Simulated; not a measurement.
**Ligand exchange: C3H10BN + In(CH3)2(OH) → C3H9BO + In(CH3)2(NH2)**

Species: C3H10BN `CC(C)BN`, singlet; In(CH3)2(OH), singlet; C3H9BO `CC(C)BO`, singlet; In(CH3)2(NH2), singlet. The partners trade NH2 for OH: B–NH2 and In–OH bonds give way to B–OH and In–NH2.

Shapes, held fixed at every level: PBE0-D4/def2-TZVP. Flexible molecules stand in one conformer, not always the lowest. Programs: an electronic-structure code. Electronic energies: no zero-point or thermal term.

```json
{"level": "HF/def2-SVP", "kind": "Hartree–Fock", "ΔE (kJ/mol)": "+15.7", "less CCSD(T)/def2-TZVPP": "-6.2", "core time (sum over the molecules)": "–"}
{"level": "SPW92/def2-TZVPP", "kind": "LDA", "ΔE (kJ/mol)": "+26.1", "less CCSD(T)/def2-TZVPP": "+4.2", "core time (sum over the molecules)": "22 s"}
{"level": "BHLYP-D4/def2-TZVPP", "kind": "global hybrid", "ΔE (kJ/mol)": "+23.4", "less CCSD(T)/def2-TZVPP": "+1.5", "core time (sum over the molecules)": "49 s"}
{"level": "wB97M-V/def2-TZVPP", "kind": "range-separated hybrid", "ΔE (kJ/mol)": "+23.6", "less CCSD(T)/def2-TZVPP": "+1.7", "core time (sum over the molecules)": "3.2 min"}
{"level": "MP2/def2-SVP", "kind": "perturbation theory", "ΔE (kJ/mol)": "+20.0", "less CCSD(T)/def2-TZVPP": "-1.9", "core time (sum over the molecules)": "–"}
{"level": "CCSD(T)/def2-SVP", "kind": "coupled cluster or CI", "ΔE (kJ/mol)": "+18.5", "less CCSD(T)/def2-TZVPP": "-3.4", "core time (sum over the molecules)": "2 min"}
{"level": "CCSD(T)/def2-TZVPP", "kind": "coupled cluster or CI", "ΔE (kJ/mol)": "+21.9", "less CCSD(T)/def2-TZVPP": "0.0", "core time (sum over the molecules)": "67 min"}
```

The highest level, CCSD(T)/def2-TZVPP, gives ΔE = +21.9 kJ/mol; the levels span +15.7 to +26.1. The column of differences is taken from that level and isn't an error. No measured value is set beside it here. For atoms past krypton def2 sets carry core potentials with scalar relativity. Outer-core shells of In are correlated, in sets that cover them unevenly. Core time is wall time times threads, on shared x86 and Arm servers, and rough.

Cost: 23 timed runs behind this (inputs of 11 to 15 atoms) took 1 s to 14 min of wall time each (median 8 s), on 4 threads of Arm Neoverse V1 or Arm Neoverse V2 (where recorded). Among them: BHLYP-D4/def2-TZVPP single point (4 runs, 11 to 15 atoms), 2.2 to 3.4 s each; CCSD(T)/def2-SVP single point (4 runs, 11 to 15 atoms), 3.9 to 9 s each; PBE0-D4/def2-TZVP vibrational analysis (3 runs, 12 to 15 atoms), 2.6 to 3.7 min each; CCSD(T)/def2-TZVPP single point (4 runs, 11 to 15 atoms), 42 s to 14 min each. Each time covers all that its run computed. Some hosts were shared with other jobs. The program was a development build.
